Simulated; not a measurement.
Neutral rutherfordium, configuration [Rn] 5f14 7s2 7p2 (not the ground configuration). All-electron calculation, scalar-relativistic Kohn-Sham, PBE, spin-polarised, spherical densities, finite nucleus; open shells are filled with parallel spins first (spin-orbit coupling, left out, can overturn this in heavy ions); Fermi nuclear charge, rms radius 5.95 fm (estimated from 0.836 A^(1/3) + 0.57 fm). Program: a radial shooting solver on a logarithmic mesh with Libxc functionals.

Unscreened Slater integrals over Kohn-Sham orbitals (eV). They are taken over the spin-up orbitals.

F0(7p,7p): 5.5592
F2(7p,7p): 3.0362
F0(7p,7s): 6.3780
G1(7p,7s): 3.3233
F0(7p,5f): 7.2257
F2(7p,5f): 0.92224
G2(7p,5f): 0.22083
G4(7p,5f): 0.19577
F0(7p,6p): 7.0508
F2(7p,6p): 1.4826
G0(7p,6p): 0.24053
G2(7p,6p): 0.32981
F0(7s,7s): 7.9962
F0(7s,5f): 10.198
G3(7s,5f): 0.46817
F0(7s,6p): 9.7987
G1(7s,6p): 1.0426
F0(5f,5f): 26.412
F2(5f,5f): 13.171
F4(5f,5f): 8.6429
F6(5f,5f): 6.3656
F0(5f,6p): 19.638
F2(5f,6p): 8.2280
G2(5f,6p): 4.8248
G4(5f,6p): 3.6407
F0(6p,6p): 16.973
F2(6p,6p): 9.2842

Derived for the open shells (J is the average intra-shell exchange parameter used in DFT+U). 7p: J = F2/5 = 0.6072 eV.

The run behind this took 0.61 s of wall time on one thread (processor not recorded).
